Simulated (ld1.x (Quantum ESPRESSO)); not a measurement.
PW91 PAW dataset for phosphorus (P), non-relativistic all-electron reference.

```
Element                 : P (Z = 15)
Generator               : ld1.x (Quantum ESPRESSO) 7.5
Type                    : PAW
Functional              : PW91
Relativity              : non-relativistic
Frozen core             : [He]
Valence charge          : 13
Reference configuration : 2s2 2p6 3s2 3p2.5 (charge +0.5)
Partial waves           : 2s (bound): rcut 0.85, rcutus 1.00 bohr; 3s (bound): rcut 0.85, rcutus 1.00 bohr; 2p (bound): rcut 0.70, rcutus 0.75 bohr; 3p (bound): rcut 0.70, rcutus 0.75 bohr
Local potential         : all-electron potential smoothed inside 0.90 bohr (lloc = -1)
Core correction         : Bessel-smoothed model core, default radius (core density twice the valence density)
Augmentation charge     : BG, radius 0.55 bohr
```

All-electron outer shells of the reference configuration (PW91, non-relativistic, ld1.x):

```json
{"shell": "2s", "level (eV)": "-178.14", "outermost node (bohr)": "0.14", "outermost maximum (bohr)": "0.42"}
{"shell": "2p", "level (eV)": "-129.71", "outermost node (bohr)": "–", "outermost maximum (bohr)": "0.36"}
{"shell": "3s", "level (eV)": "-18.40", "outermost node (bohr)": "0.66", "outermost maximum (bohr)": "1.56"}
{"shell": "3p", "level (eV)": "-9.72", "outermost node (bohr)": "0.64", "outermost maximum (bohr)": "1.79"}
```

Question: Does the generator finish with these settings?

Answer: Yes, a potential is produced and its reference levels are reproduced.

Question: Is the overlap operator S = 1 + Σ q|β⟩⟨β| positive definite (Bessel basis up to 400 Ry)?

Answer: No: its lowest eigenvalue is -0.451, in the s channel, so the generalised eigenproblem breaks down once the basis is large enough.

Question: Tests: 2s2 2p6 3s2 3p3; 2s2 2p6 3s2 3p2; 2s2 2p6 3s2 3p1; 2s2 2p6 3s0 3p5; 2s2 2p6 3s1 3p4; 2s2 2p6 3s1 3p0; 2s2 2p6 3s1 3p3. Which has the largest error in its energy relative to the reference configuration, and how large is it?

Answer: 2s2 2p6 3s0 3p5, with +189 meV (all-electron minus pseudo) on +13.23 eV.

The ghost test of this file was not conclusive. Its overlap operator is not positive definite in a basis up to 400 Ry (lowest eigenvalue s -0.45), so the file is unfit for use: the generalised eigenproblem breaks down once the basis is large enough, and its test numbers describe a broken file.

The calculation behind this took 2 s of wall time on one thread (processor not recorded).
